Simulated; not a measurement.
Results of a calculation; reference values are marked as such.
Md II, configuration [Rn] 5f13 7s1.

Level of theory: scalar-relativistic Kohn-Sham, r2SCAN, spin-polarised, spherical densities, finite nucleus; open shells are filled with parallel spins first (spin-orbit coupling, left out, can overturn this in heavy ions); meta-GGA in the generalised Kohn-Sham scheme; Fermi nuclear charge, rms radius 5.89 fm (estimated from 0.836 A^(1/3) + 0.57 fm) (a radial shooting solver on a logarithmic mesh with Libxc functionals).

Energy parts (Ry):
part                        energy
total                  -71224.9523
kinetic                 87519.2450
electron-nucleus      -183744.7101
Hartree                 26122.2726
exchange-correlation    -1121.7597

Orbitals (lengths in bohr, moments of r in powers of bohr; r(90%) holds 90 % of the orbital's charge):
orbital	occ.	eigenvalue (Ry)	<r^4>	<r>	<1/r>	r(90%)
1s up	1	-10758.06	1.171e-07	0.01181	146.7	0.0221
1s down	1	-10758.06	1.171e-07	0.01181	146.7	0.0221
2s up	1	-2090.699	0.00001525	0.04949	34.68	0.0777
2s down	1	-2090.699	0.00001525	0.04949	34.68	0.0777
2p up	3	-1672.378	0.00001548	0.04751	27.27	0.0779
2p down	3	-1672.378	0.00001548	0.04751	27.27	0.0779
3s up	1	-544.6095	0.0005355	0.1280	12.65	0.188
3s down	1	-544.5937	0.0005355	0.1280	12.66	0.188
3p up	3	-430.5972	0.0006938	0.1345	10.61	0.202
3p down	3	-430.5802	0.0006938	0.1345	10.61	0.202
3d up	5	-345.4189	0.0005453	0.1232	9.710	0.190
3d down	5	-345.4057	0.0005453	0.1231	9.710	0.190
4s up	1	-146.8724	0.01032	0.2746	5.542	0.392
4s down	1	-146.8646	0.01032	0.2747	5.541	0.392
4p up	3	-109.6861	0.01511	0.2999	4.747	0.432
4p down	3	-109.6812	0.01511	0.2999	4.747	0.432
4d up	5	-77.05977	0.01857	0.3100	4.276	0.457
4d down	5	-77.05347	0.01857	0.3100	4.276	0.457
4f up	7	-44.33131	0.01871	0.2996	3.932	0.459
4f down	7	-44.31798	0.01870	0.2996	3.932	0.459
5s up	1	-34.25647	0.1689	0.5582	2.555	0.786
5s down	1	-34.21560	0.1686	0.5579	2.557	0.785
5p up	3	-22.38402	0.2877	0.6334	2.167	0.899
5p down	3	-22.32821	0.2872	0.6330	2.169	0.898
5d up	5	-11.14694	0.5518	0.7302	1.825	1.06
5d down	5	-11.08133	0.5518	0.7299	1.826	1.06
5f up	7	-0.93964	5.043	1.079	1.251	1.74
5f down	6	-0.87749	5.058	1.081	1.248	1.75
6s up	1	-5.16817	4.206	1.233	1.080	1.76
6s down	1	-5.12093	4.238	1.236	1.077	1.76
6p up	3	-2.44439	12.43	1.580	0.8182	2.30
6p down	3	-2.41044	11.99	1.575	0.8186	2.29
7s up	1	-0.74440	269.9	3.467	0.3573	5.02

The highest occupied level is 7s up at -10.128 eV. The spin density at the nucleus is 353.2 e/bohr^3 (1s 1.6, 2s -0.1, 3s -9.0, 4s 12.0, 5s -30.4, 6s 31.5, 7s 347.6).

Cost: the calculation behind this took 0.7 s on one thread (processor not recorded).
